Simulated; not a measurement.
All-electron atom: Ru3+ in [Kr] 4d5. Calculated with a radial shooting solver on a logarithmic mesh with Libxc functionals: Dirac Kohn-Sham, BP86, spin-unpolarised, spherical densities, point nucleus; open shells fill j = l - 1/2 first.

Normalised radial functions P(r) = r R(r) (large component), r in bohr:

```
   r/bohr * 4s1/2, o 4d3/2 (the largest magnitude, 1.13, reaches the edge; | marks zero, & curves that meet)
 0.001308                             o*
 0.001703                             o *
 0.002218                             o *
 0.002888                             o *
 0.003761                             o  *
 0.004936                             o   *
 0.006428                             o   *
  0.00837                             o    *
   0.0109                             o     *
  0.01419                             o     *
  0.01863                             o     *
  0.02426                             o    *
  0.03158                             o  *
  0.04113                             *o
  0.05355                          *  |o
  0.07029                      *      | o
  0.09153                   *         |   o
   0.1192                    *        |     o
   0.1552                          *  |       o
   0.2037                             |     *   o
   0.2652                             |         o   *
   0.3454                             |       o     *
   0.4497                             | o *
   0.5856                 *    o      |
   0.7686    *         o              |
    1.001  *     o                    |
    1.303        o *                  |
    1.697            o      *         |
     2.21                  o       *  |
      2.9                        o   *|
    3.777                           o *
    4.918                             &
```

4s1/2: eigenvalue -110.99 eV, 3 radial nodes at r = 0.0422, 0.170, 0.480 bohr, <r> = 1.01 bohr, 90 % of the charge inside 1.47 bohr. 4d3/2: eigenvalue -37.587 eV, 1 radial node at r = 0.480 bohr, <r> = 1.43 bohr, 90 % of the charge inside 2.21 bohr.

The calculation behind this took 0.16 s of wall time on one thread (processor not recorded).
